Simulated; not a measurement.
Zr, configuration [Kr] 4d2 5s1 5d1 (not the ground configuration).

Method: Dirac Kohn-Sham, BLYP, spin-unpolarised, spherical densities, finite nucleus; open shells fill j = l - 1/2 first; Fermi nuclear charge, rms radius 4.2694 fm; computed with a radial shooting solver on a logarithmic mesh with Libxc functionals.

Energy parts (eV):
part                       energy
total                  -97939.953
kinetic                101216.329
electron-nucleus      -236203.632
Hartree                 40162.732
exchange-correlation    -3115.382

Orbitals (lengths in bohr, moments of r in powers of bohr; <r^-3> diverges for s and p1/2; r(max) is where P^2 peaks):
1s1/2: occ. 2; eigenvalue (eV) -17823.99; r(max) 0.02414; <r^4> 8.870e-06; <r> 0.03706
2s1/2: occ. 2; eigenvalue (eV) -2472.268; r(max) 0.1371; <r^4> 0.001672; <r> 0.1623
2p1/2: occ. 2; eigenvalue (eV) -2263.762; r(max) 0.1069; <r^4> 0.001120; <r> 0.1386
2p3/2: occ. 4; eigenvalue (eV) -2177.848; r(max) 0.1106; <r^4> 0.001241; <r> 0.1430; <r^-3> 2036
3s1/2: occ. 2; eigenvalue (eV) -407.8324; r(max) 0.4083; <r^4> 0.09072; <r> 0.4585
3p1/2: occ. 2; eigenvalue (eV) -330.2266; r(max) 0.3962; <r^4> 0.09628; <r> 0.4551
3p3/2: occ. 4; eigenvalue (eV) -316.5482; r(max) 0.4053; <r^4> 0.1051; <r> 0.4656; <r^-3> 328.0
3d3/2: occ. 4; eigenvalue (eV) -179.6249; r(max) 0.3456; <r^4> 0.1199; <r> 0.4506; <r^-3> 46.47
3d5/2: occ. 6; eigenvalue (eV) -177.1262; r(max) 0.3483; <r^4> 0.1234; <r> 0.4541; <r^-3> 44.50
4s1/2: occ. 2; eigenvalue (eV) -57.9933; r(max) 1.077; <r^4> 4.252; <r> 1.212
4p1/2: occ. 2; eigenvalue (eV) -37.1670; r(max) 1.161; <r^4> 6.997; <r> 1.347
4p3/2: occ. 4; eigenvalue (eV) -35.3796; r(max) 1.187; <r^4> 7.685; <r> 1.379; <r^-3> 42.93
4d3/2: occ. 2; eigenvalue (eV) -6.9989; r(max) 1.586; <r^4> 66.18; <r> 2.155; <r^-3> 2.674
4d5/2: occ. 0; eigenvalue (eV) -6.8602; r(max) 1.600; <r^4> 68.96; <r> 2.176; <r^-3> 2.540
5s1/2: occ. 1; eigenvalue (eV) -7.0999; r(max) 3.002; <r^4> 290.1; <r> 3.471
5d3/2: occ. 1; eigenvalue (eV) -0.5691; r(max) 9.192; <r^4> 28540; <r> 10.68; <r^-3> 0.09120
5d5/2: occ. 0; eigenvalue (eV) -0.5644; r(max) 9.240; <r^4> 29080; <r> 10.74; <r^-3> 0.08785

The highest occupied level is 5d3/2 at -0.569 eV. The configuration is held as typed, so some empty levels lie below it. The density falls to 0.001 e/bohr^3 at r = 4.58 bohr. Summed over all electrons, <r^2> = 177.4 bohr^2, which gives a Langevin (diamagnetic) susceptibility term of -140 x 10^-6 cm^3/mol.

Timing: the calculation behind this took 0.16 s on one thread (processor not recorded).
